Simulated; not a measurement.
Harmonic frequencies (cm⁻¹) at PBE0-D4/def2-TZVP from the program: 64, 90, 149, 154, 178, 297, 394, 586, 593, 605, 899, 912, 918, 927, 941, 1301, 1445, 1464, 2216, 2231, 2245, 3067, 3164, 3186.

Each molecule was computed in one conformer, which needn't be the lowest.

Q: Which molecule is it?
A. `C[Se][Se][SiH3]`
B. `[CH3][Zn][Se]C(F)(F)F`
C. `C[Se]C(F)(F)F`
D. `C=C[Se][GeH3]`

A: A.

Wall times of runs on species here: PBE0-D4/def2-TZVP vibrational analysis (4 runs), 2.4 to 3.2 min each. They ran on 2 to 4 threads of Arm Neoverse V2 (where recorded), plus one NVIDIA H100 GPU for one of the runs. Some shared hosts and GPUs; development build.
